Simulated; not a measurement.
Problem. Lv I, configuration [Rn] 5f14 6d10 7s2 7p4 (a chosen configuration; the ground configuration is not known). All-electron calculation, scalar-relativistic Kohn-Sham, r2SCAN, spin-polarised, spherical densities, finite nucleus; open shells are filled with parallel spins first (spin-orbit coupling, left out, can overturn this in heavy ions); meta-GGA in the generalised Kohn-Sham scheme; Fermi nuclear charge, rms radius 6.12 fm (estimated from 0.836 A^(1/3) + 0.57 fm). Program: a radial shooting solver on a logarithmic mesh with Libxc functionals. Some entries of the table are withheld. Estimate them.

| orbital | occ. | eigenvalue (eV) | <r^2> (bohr^2) | r(max) (bohr) |
|---|---|---|---|---|
| 1s up | 1 | -212204.4 | 0.0001233 | 0.004745 |
| 1s down | 1 | -212204.3 | 0.0001233 | 0.004745 |
| 2s up | 1 | -44056.07 | 0.001783 | 0.03185 |
| 2s down | 1 | -44056.07 | 0.001783 | 0.03185 |
| 2p up | 3 | -32177.41 | 0.001944 | 0.03032 |
| 2p down | 3 | -32177.40 | 0.001944 | 0.03032 |
| 3s up | 1 | -11942.05 | 0.01171 | 0.09299 |
| 3s down | 1 | -11942.04 | 0.01171 | 0.09299 |
| 3p up | 3 | -8784.122 | 0.01455 | 0.1029 |
| 3p down | 3 | -8784.112 | 0.01455 | 0.1029 |
| 3d up | 5 | -7007.530 | 0.01255 | 0.08575 |
| 3d down | 5 | -7007.521 | 0.01255 | 0.08575 |
| 4s up | 1 | -3492.339 | 0.05222 | 0.2066 |
| 4s down | 1 | -3492.321 | 0.05222 | 0.2066 |
| 4p up | 3 | -2471.064 | 0.06784 | 0.2345 |
| 4p down | 3 | -2471.048 | 0.06784 | 0.2345 |
| 4d up | 5 | -1793.692 | 0.07345 | 0.2377 |
| 4d down | 5 | -1793.674 | 0.07345 | 0.2377 |
| 4f up | 7 | -1185.043 | 0.06586 | 0.2000 |
| 4f down | 7 | -1185.025 | 0.06586 | 0.2000 |
| 5s up | 1 | -946.9731 | 0.2000 | 0.4110 |
| 5s down | 1 | -946.9220 | 0.2000 | 0.4110 |
| 5p up | 3 | -606.4059 | 0.2727 | 0.4752 |
| 5p down | 3 | -606.3683 | 0.2727 | 0.4753 |
| 5d up | 5 | -355.5225 | 0.3459 | 0.5210 |
| 5d down | 5 | -355.4799 | 0.3458 | 0.5210 |
| 6s up | 1 | -193.4145 | 0.7932 | 0.8019 |
| 6s down | 1 | -193.2960 | 0.7937 | 0.8019 |
| 5f up | 7 | -127.6730 | 0.4732 | 0.5653 |
| 5f down | 7 | -127.6129 | 0.4731 | 0.5652 |
| 6p up | 3 | -96.3949 | 1.238 | 0.9745 |
| 6p down | 3 | -96.3553 | 1.238 | 0.9749 |
| 6d up | 5 | -27.1958 | 2.275 | 1.214 |
| 6d down | 5 | -27.0076 | 2.226 | 1.213 |
| 7s up | 1 | -22.5687 | 4.423 | 1.751 |
| 7s down | 1 | -21.5159 | 4.230 | 1.731 |
| 7p up | 3 | (1) | 10.19 | 2.498 |
| 7p down | 1 | (2) | 11.09 | 2.497 |

Solution. 
(1) 7p up eigenvalue (eV): -6.0245
(2) 7p down eigenvalue (eV): -4.3445

Cost: the run behind this took 0.44 s of wall time on one thread (processor not recorded).
